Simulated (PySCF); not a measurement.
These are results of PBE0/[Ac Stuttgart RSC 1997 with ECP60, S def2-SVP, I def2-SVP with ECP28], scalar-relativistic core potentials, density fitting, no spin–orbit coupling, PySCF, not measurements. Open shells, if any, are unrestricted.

What shape and geometry does isolated singlet AcSI take (every ligand bound to Ac)?

Formally Ac is in oxidation state +3, with 0 electrons left for the f, d and s shells; the Mulliken f population is 0.35. The lowest minimum found is a singlet of Cs symmetry with Ac–I 3.070 Å, Ac–S 2.480 Å; I–Ac–S 112.2°. Its harmonic wavenumbers are 57 (a'), 155 (a'), 426 (a') cm⁻¹ and its dipole moment is 8.86 D.

Stability towards spin polarisation was not tested. This need not be the most stable arrangement of these atoms. Spin–orbit coupling, left out here, can matter for elements this heavy.

The PySCF run behind this (3 atoms in its input) took 96 s of wall time on 4 threads (processor not recorded).
